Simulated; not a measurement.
Consider the formal exchange of groups at a Te–C bond: `[TeH]C1[O][AlH][SiH2]1` + `[CH3][GeH3]` → `[GeH3][CH2][TeH]` + `C1[O][AlH][SiH2]1`.

Program: an electronic-structure code. Geometries: PBE0-D4/def2-TZVP. ΔE: electronic, gas phase. CCSD(T)/CBS adds triple-zeta CCSD(T) − MP2 to the extrapolated MP2 energy (def2 sets, frozen cores). DFT in def2-TZVPP. def2 core potentials past Kr. For Ge, Te outer-core shells are correlated without core-valence functions, which leaves a few kJ/mol of doubt a bond. Scalar relativity is left out up to krypton.

`[TeH]C1[O][AlH][SiH2]1`:

```xyz
10

Te   -0.105    1.569    2.053
C    -0.735    0.079    0.612
O    -0.296   -1.232    0.940
Al    0.669   -1.756   -0.400
Si   -0.074    0.400   -1.176
H     1.334    1.873    1.282
H    -1.826    0.134    0.677
H     1.404   -3.152   -0.478
H    -1.174    0.495   -2.177
H     0.803    1.590   -1.332
```

`[CH3][GeH3]`:

```xyz
8

C     0.140   -0.615    0.822
Ge   -0.124    0.544   -0.727
H     0.688   -0.086    1.602
H    -0.822   -0.932    1.226
H     0.708   -1.502    0.538
H    -0.921    1.800   -0.329
H    -0.902   -0.199   -1.828
H     1.233    0.989   -1.303
```

`[GeH3][CH2][TeH]`:

Z-matrix (Å, degrees):
```
Ge
C 1 1.959
H 1 1.538 2 109.2
H 1 1.537 2 109.7 3 120.0
H 1 1.537 2 109.7 3 -120.0
Te 2 2.144 1 111.3 3 -179.1
H 2 1.089 1 109.6 3 -59.1
H 2 1.089 1 109.5 3 61.1
H 6 1.660 2 94.1 1 -178.9
```

`C1[O][AlH][SiH2]1`:

Cartesian coordinates in Å:
```
C 1.026 0.247 -0.233
O 0.623 1.030 0.906
Al -1.013 0.593 1.226
Si -0.536 -0.802 -0.679
H 1.888 -0.373 0.033
H 1.334 0.912 -1.047
H -1.897 1.191 2.393
H -0.334 -2.274 -0.563
H -1.090 -0.522 -2.034
```

(1) Is it downhill or uphill in electronic energy at CCSD(T)/CBS, and by how much? (Best estimate.)

(2) What do these levels give: PBE-D4, PBE0-D4, ωB97M-V, B2PLYP, PBE, r2SCAN, MP2/def2-TZVPP, SCS-MP2/def2-TZVPP, CCSD(T)/def2-TZVPP, HF/def2-QZVPP, SCS-MP2/def2-QZVPP, HF/CBS(def2)? (An estimate is asked.)

Largest T1 diagnostic among the species: 0.016.

Answers

(1) Computed: Uphill: ΔE = +3.9 kcal/mol.

(2) Computed: PBE-D4 5.1, PBE0-D4 4.3, ωB97M-V 3.5, B2PLYP 3.7, PBE 4.4, r2SCAN 4.6, MP2/def2-TZVPP 4.3, SCS-MP2/def2-TZVPP 3.4, CCSD(T)/def2-TZVPP 3.6, HF/def2-QZVPP 1.1, SCS-MP2/def2-QZVPP 3.6, HF/CBS(def2) 1.1 kcal/mol.

The D4 term adds +1.3 kcal/mol with B3LYP and +0.7 kcal/mol with PBE0; it sums over pairs of atoms, weighted by their polarisabilities, and B3LYP, whose exchange is more repulsive, gets the larger term. From PBE to PBE0 (25 % exact exchange), in def2-TZVPP and without D4, ΔE moves by −0.8 kcal/mol. In def2-TZVPP, CCSD(T) changes the Hartree–Fock value by +2.5 kcal/mol (the triples alone add +0.7 kcal/mol) and MP2 changes it by +3.2 kcal/mol.

B3LYP here is the variant with VWN-RPA as its local correlation; programs differ in this.

Wall-clock times of runs on species here (8 to 10 atoms): PBE-D4/def2-TZVPP single point (4 runs), 1.9 to 3.6 s each on 2 to 4 threads; PBE0-D4/def2-TZVPP single point (4 runs), 2 to 4.9 s each on 2 to 4 threads; wB97M-V/def2-TZVPP single point (4 runs), 7.5 to 19 s each on 2 to 4 threads; PBE0-D4/def2-TZVP relaxation (4 runs), 9.5 to 71 s each on 2 to 4 threads; PBE0-D4/def2-TZVP vibrational analysis (2 runs), 83 to 84 s each on 2 threads; CCSD(T)/def2-TZVPP single point (4 runs), 26 s to 5 min each on 2 to 4 threads. They ran on Arm Neoverse V1 or Intel Xeon 6975P-C (where recorded). Some hosts were shared, and the program was a development build.
